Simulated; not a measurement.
Candidate structures and what became of them. Al(OH)2, drawn as [OH][Al][OH]. Multiplicity 2 throughout.

Atoms are numbered as in this geometry, which each start damages in one way:

```xyz
5

Al     0.0191    -0.4872    -0.0738
O      1.2096     0.1466    -1.0399
H      1.8392     0.6193    -1.5719
O     -1.1835    -0.2282     1.0356
H     -1.8845    -0.0505     1.6500
```
Charge 0, spin multiplicity 2.

Method: B3LYP (VWN5)/def2-TZVP, unrestricted.

```json
[
 {"": "A", "start": "all coordinates scaled by 0.88", "first stationary point": "minimum", "final structure": "same bonds; against B: sorted bond angles differing by up to 9°; H–O–Al–O torsions 0° against 180°", "point group": "C2v", "ΔE (kcal/mol)": "1.9"},
 {"": "B", "start": "every atom displaced at random, sigma 0.30 A", "first stationary point": "minimum", "final structure": "same bonds", "point group": "C2v", "ΔE (kcal/mol)": "0.0"},
 {"": "C", "start": "every atom displaced at random, sigma 0.40 A", "first stationary point": "minimum", "final structure": "same bonds; against B: another conformation, H–O–Al–O torsions 0/180° against 180°", "point group": "Cs", "ΔE (kcal/mol)": "0.2"},
 {"": "D", "start": "every atom displaced at random, sigma 0.20 A", "first stationary point": "minimum", "final structure": "same bonds; against B: another conformation, H–O–Al–O torsions 0/180° against 180°", "point group": "Cs", "ΔE (kcal/mol)": "0.2"},
 {"": "E", "start": "every atom displaced at random, sigma 0.10 A", "first stationary point": "minimum", "final structure": "same bonds; against B: another conformation, H–O–Al–O torsions 0/180° against 180°", "point group": "Cs", "ΔE (kcal/mol)": "0.2"},
 {"": "F", "start": "bond O2-H3 stretched by 0.5 A", "first stationary point": "minimum", "final structure": "same bonds; against B: another conformation, H–O–Al–O torsions 0/180° against 180°", "point group": "Cs", "ΔE (kcal/mol)": "0.2"},
 {"": "G", "start": "bond Al1-O4 stretched by 0.5 A", "first stationary point": "minimum", "final structure": "same bonds; against B: another conformation, H–O–Al–O torsions 0/180° against 180°", "point group": "Cs", "ΔE (kcal/mol)": "0.2"}
]
```

ΔE is the electronic energy of the final structure above the lowest one found. Bonds are judged by distance (1.2 times the sum of covalent radii, 1.32 for bridging hydrogen, 1.5 where pieces are held stiffly; atoms across a flat four-ring of two O, N, S or halogen bridges, and doubly bridged s-block atoms, are not joined). These are local relaxations, not a global search.
